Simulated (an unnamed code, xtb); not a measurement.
Stretching the Zn1–H2 bond in H2SeZn (SMILES [ZnH][SeH]) (multiplicity 1 held, fragments rigid). Energies count from the point at 1.536 Å.
Geometry at that point (charge 0, multiplicity 1):
```json
[
 {"atom": "Zn", "x (Å)": "-0.7092", "y (Å)": "-0.5098", "z (Å)": "-0.8288"},
 {"atom": "H", "x (Å)": "-1.6137", "y (Å)": "-1.1646", "z (Å)": "-1.8828"},
 {"atom": "Se", "x (Å)": "0.6540", "y (Å)": "0.5053", "z (Å)": "0.7407"},
 {"atom": "H", "x (Å)": "0.6550", "y (Å)": "-0.7187", "z (Å)": "1.5618"}
]
```

R- and RO- levels are restricted; in cc, def2 and unpolarised 6-31G sets they are followed outwards from rest. U- levels take the lowest unrestricted solution at each point, which mixes spins at long bonds. Curves can end on different states.

Cores are frozen in the correlated methods. Filled d and f shells under p-block atoms count as core.

Run with the unnamed code with Gaussian orbitals; xtb for the GFN methods.  The GFN methods have no spin term and hold the electronic entropy of 300 K.

Question: One of these levels gives 75.83 kcal/mol for the energy at R = 4.914 Å. Which?
(A) R-CCSD(T)/def2-SVP
(B) U-CCSD(T)/def2-SVP
(C) GFN2-xTB
(D) U-HF/def2-SVP

Answer: B, U-CCSD(T)/def2-SVP. The others give 83.49 (GFN2-xTB), 58.33 (U-HF/def2-SVP), 66.12 (R-CCSD(T)/def2-SVP). The R-CCSD(T) value falls below the U-CCSD(T) one because coupled cluster on a closed-shell reference breaks down at so long a bond: it is a failure of the method, not the bond's true energy.

Doubts at one or more of the structures used: a spin-contaminated determinant (U-HF/def2-SVP, U-CCSD(T)/def2-SVP); other coupled-cluster roots lie near (R-CCSD(T)/def2-SVP); T1 above 0.05 (R-CCSD(T)/def2-SVP); a restricted determinant that unrestricted orbitals would lower (R-CCSD(T)/def2-SVP).
